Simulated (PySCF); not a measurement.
Relativistic effects on the NMR shieldings of `o1c(I)ccc1`, C4H3IO

Geometry:
```csv
atom,x (Å),y (Å),z (Å)
I1,3.141,-0.354,-0.358
C2,1.100,-0.156,-0.127
C3,0.301,0.948,-0.048
C4,-1.028,0.442,0.104
C5,-0.920,-0.916,0.104
O6,0.374,-1.284,-0.035
H7,0.623,1.986,-0.093
H8,-1.945,1.020,0.200
H9,-1.639,-1.726,0.189
```

Level of theory for the GIAO shieldings: PBE0/pcJ-1 (dyall-v2z on I), gas phase, Gaussian nuclear model, PBE0-D3(BJ)/def2-SVP geometry (PySCF 2.14.0).

Isotropic shieldings, Schrödinger Hamiltonian:
```
atoms  σ (ppm)
   I1     3593
   O6      7.2
   C2     48.9
   C3     56.4
   C4     64.9
   C5     31.8
   H7    24.61
   H8    24.70
   H9    23.73
```

Task: How do these values change with scalar relativity and with spin–orbit coupling?

Result: 
```
atoms  place against the nearest atom past Zn  scalar change  spin change  σ, full (ppm)
   I1                                  itself            -92        +1344           4845
   O6                            2 bonds away           -0.4         +5.0           11.8
   C2                                  bonded           -4.2        +53.2           97.9
   C3                            2 bonds away           +1.3         -0.6           57.1
   C4                            3 bonds away           +0.1         +0.9           66.0
   C5                            3 bonds away           +0.5         +1.2           33.5
   H7                            3 bonds away          +0.04        -0.07          24.58
   H8                            4 bonds away           0.00        +0.14          24.85
   H9                            4 bonds away          +0.01        +0.06          23.80
```

Scalar change: spin-free X2C less non-relativistic. Spin change: spin–orbit X2C less spin-free X2C; at a heavy nucleus it also holds the spin-dependent field terms, which shield all compounds of the element alike (a few ppm at F already). Among H and C the largest spin change is at C2 (bonded): shielded by 53.2 ppm, so its chemical shift falls against a spin-free estimate.

Task: How much does spin–orbit coupling lower the total energy, and what happens to the HOMO–LUMO gap?

Result: With screened-nuclear spin–orbit coupling the energy falls by 33.6 eV, nearly all of it in the cores of the heavy atoms; the gap goes from 5.78 to 5.76 eV.

Timing: 3 timed runs behind this (PBE0/pcJ-1 I:dyall-v2z NMR shielding; inputs of 9 atoms) needed 35 s to 2.1 min of wall time each, on one thread of AMD EPYC 9R14. The hosts were shared, so the times are rough.
